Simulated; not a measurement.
Reactions of C₂H₈Si₂ (`CC1[SiH2][SiH2]1`).

Computed with an electronic-structure code on PBE0-D4/def2-TZVP structures; ΔE is electronic, products minus reactants. CCSD(T)/CBS is the MP2 limit (def2-TZVPP, def2-QZVPP) plus CCSD(T) − MP2 in def2-TZVPP, frozen cores. This one scheme is used for every species, atoms too. Functionals use def2-TZVPP. B3LYP here is the variant with VWN-RPA as its local correlation; programs differ in this. No spin–orbit coupling; open shells (•) take unrestricted orbitals. Spin–orbit coupling would lower the free atoms: a little for C, Si. Each species was taken in one conformer, which may not be the lowest. Close contacts that the SMILES don't draw, and that count in the energies: H···Si 1.61 Å in `ClC1[SiH2][SiH2]1`.

| reaction | B3LYP-D4 (eV) | B2PLYP (eV) | CCSD(T)/CBS(def2) (eV) |
| --- | --- | --- | --- |
| `CC1[SiH2][SiH2]1` → `C1[SiH2][SiH2]1` + `[CH2]` (triplet) | 4.34 | 4.30 | 4.41 |
| `CC1[SiH2][SiH2]1` → `C=C([SiH3])[SiH3]` | -0.47 | -0.45 | -0.40 |
| `CC1[SiH2][SiH2]1` + `C[BH][AlH][F]` → `C[BH][Al]([CH3])[F]` + `C1[SiH2][SiH2]1` | -0.58 | -0.61 | -0.59 |
| `CC1[SiH2][SiH2]1` → `C1[SiH2]C[SiH2]1` | -1.39 | -1.43 | -1.45 |
| `CC1[SiH2][SiH2]1` → 2 C• + 8 H• + 2 Si• | 42.30 | 41.77 | 42.34 |
| `CC1[SiH2][SiH2]1` + HCl → `ClC1[SiH2][SiH2]1` + CH₄ | 0.49 | 0.55 | 0.58 |
| `CC1[SiH2][SiH2]1` + `N[SiH2]C=O` → `CN[SiH2]C=O` + `C1[SiH2][SiH2]1` | 0.27 | 0.28 | 0.31 |
| `CC1[SiH2][SiH2]1` → `[SiH3]/C=C/[SiH3]` | -0.42 | -0.42 | -0.34 |
| `CC1[SiH2][SiH2]1` + H₂ → `C1[SiH2][SiH2]1` + CH₄ | -0.83 | -0.88 | -0.80 |

Largest T1 diagnostic: 0.015, for `ClC1[SiH2][SiH2]1`.

Wall times of runs on species here (2 to 12 atoms): PBE0-D4/def2-TZVPP single point (14 runs), 0.05 to 5 s each on 2 to 4 threads; PBE0-D4/def2-TZVP vibrational analysis (11 runs), 0.15 s to 2.9 min each on 2 to 4 threads, plus one NVIDIA H100 GPU for one of the runs. They ran on various AMD EPYC and Arm Neoverse processors (where recorded). Some hosts and some GPUs were shared, and the program was a development build.
